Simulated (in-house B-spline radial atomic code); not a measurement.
The outermost shell (largest non-relativistic mean radius) with and without relativity; Dirac values are averaged over j. Computed with an all-electron radial atomic-structure program (B-spline basis): non-relativistic Hartree-Fock and Dirac-Hartree-Fock, averages of the configuration (point nuclei without relativity, finite nuclei with it).

| ion | configuration | outermost shell | radius non-relativistic (bohr) | radius Dirac (bohr) | radius change (%) | level non-relativistic (eV) | level Dirac (eV) | spin-orbit splitting (eV) |
| --- | --- | --- | --- | --- | --- | --- | --- | --- |
| Ac5+ | [Xe] 4f14 5d10 6s2 6p4 | 6p | 1.8962 | 1.8259 | -3.7093 | -67.922 | -70.102 | 8.3687 |
| Th5+ | [Xe] 4f14 5d10 6s2 6p5 | 6p | 1.8349 | 1.7662 | -3.7445 | -70.978 | -73.31 | 9.4377 |
| Pa5+ | [Xe] 4f14 5d10 6s2 6p6 | 6p | 1.7791 | 1.7119 | -3.7821 | -74.054 | -76.552 | 10.594 |
| U5+ | [Rn] 5f1 | 6p | 1.7474 | 1.6754 | -4.1203 | -75.509 | -78.475 | 11.431 |
| Np5+ | [Rn] 5f2 | 6p | 1.718 | 1.6417 | -4.4399 | -76.892 | -80.313 | 12.299 |
| Pu5+ | [Rn] 5f3 | ? | ? | ? | ? | ? | ? | ? |
| Am5+ | [Rn] 5f4 | ? | ? | ? | ? | ? | ? | ? |
| Cm5+ | [Rn] 5f5 | ? | ? | ? | ? | ? | ? | ? |
| Bk5+ | [Rn] 5f6 | 6p | 1.6177 | 1.5267 | -5.6226 | -81.872 | -87.102 | 16.124 |
| Cf5+ | [Rn] 5f7 | 6p | 1.596 | 1.5017 | -5.9068 | -83.010 | -88.706 | 17.186 |
| Es5+ | [Rn] 5f8 | 6p | 1.5753 | 1.4778 | -6.1894 | -84.114 | -90.287 | 18.298 |
| Fm5+ | [Rn] 5f9 | 6p | 1.5557 | 1.455 | -6.4713 | -85.187 | -91.849 | 19.462 |
| Md5+ | [Rn] 5f10 | 6p | 1.5368 | 1.4331 | -6.7534 | -86.231 | -93.398 | 20.683 |
| No5+ | [Rn] 5f11 | 6p | 1.5188 | 1.412 | -7.0363 | -87.250 | -94.936 | 21.964 |
| Lr5+ | [Rn] 5f12 | 6p | 1.5016 | 1.3917 | -7.3206 | -88.244 | -96.47 | 23.31 |

Q: Fill in the row of Pu5+.

A: outermost shell: 6p; radius non-relativistic (bohr): 1.6906; radius Dirac (bohr): 1.6103; radius change (%): -4.7467; level non-relativistic (eV): -78.212; level Dirac (eV): -82.084; spin-orbit splitting (eV): 13.197.

Q: Fill in the row of Am5+.

A: outermost shell: 6p; radius non-relativistic (bohr): 1.6648; radius Dirac (bohr): 1.5809; radius change (%): -5.0444; level non-relativistic (eV): -79.477; level Dirac (eV): -83.799; spin-orbit splitting (eV): 14.132.

Q: Fill in the row of Cm5+.

A: outermost shell: 6p; radius non-relativistic (bohr): 1.6406; radius Dirac (bohr): 1.5531; radius change (%): -5.3357; level non-relativistic (eV): -80.696; level Dirac (eV): -85.469; spin-orbit splitting (eV): 15.107.

Q: Which member changes most?

A: Lawrencium (Lr5+): its 6p shell contracts by 7.3 %.

Timing: 30 timed runs behind this took 0.09 to 3.1 s of wall time each (median 0.67 s), on one thread (processor not recorded).
